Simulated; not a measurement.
Db+, 104 electrons, occupied as [Rn] 5f14 6d2 7s2. Method: scalar-relativistic Kohn-Sham, Slater X-alpha with alpha = 0.808, spin-polarised, spherical densities, finite nucleus; open shells are filled with parallel spins first (spin-orbit coupling, left out, can overturn this in heavy ions); Fermi nuclear charge, rms radius 5.96 fm (estimated from 0.836 A^(1/3) + 0.57 fm); computed with a radial shooting solver on a logarithmic mesh with Libxc functionals.

Unscreened Slater integrals over Kohn-Sham orbitals (eV). They are taken over the spin-up orbitals.

| integral | value |
|---|---|
| F0(6d,6d) | 11.188 |
| F2(6d,6d) | 5.8681 |
| F4(6d,6d) | 3.8760 |
| F0(6d,7s) | 9.5887 |
| G2(6d,7s) | 3.7490 |
| F0(6d,5f) | 14.162 |
| F2(6d,5f) | 4.0048 |
| F4(6d,5f) | 1.9747 |
| G1(6d,5f) | 1.6793 |
| G3(6d,5f) | 1.3658 |
| G5(6d,5f) | 1.0598 |
| F0(6d,6p) | 13.234 |
| F2(6d,6p) | 6.1456 |
| G1(6d,6p) | 6.6510 |
| G3(6d,6p) | 4.1524 |
| F0(7s,7s) | 8.7157 |
| F0(7s,5f) | 11.074 |
| G3(7s,5f) | 0.52818 |
| F0(7s,6p) | 10.577 |
| G1(7s,6p) | 1.2192 |
| F0(5f,5f) | 27.808 |
| F2(5f,5f) | 13.941 |
| F4(5f,5f) | 9.1824 |
| F6(5f,5f) | 6.7767 |
| F0(5f,6p) | 20.366 |
| F2(5f,6p) | 8.4277 |
| G2(5f,6p) | 4.7345 |
| G4(5f,6p) | 3.6113 |
| F0(6p,6p) | 17.508 |
| F2(6p,6p) | 9.5730 |

Derived for the open shells (J is the average intra-shell exchange parameter used in DFT+U). 6d: Racah B = F2/49 - 5 F4/441 = 0.07581 eV, C = 35 F4/441 = 0.3076 eV, C/B = 4.06, F4/F2 = 0.661, J = (F2 + F4)/14 = 0.6960 eV.

The calculation behind this took 0.7 s (wall time) on one thread (processor not recorded).
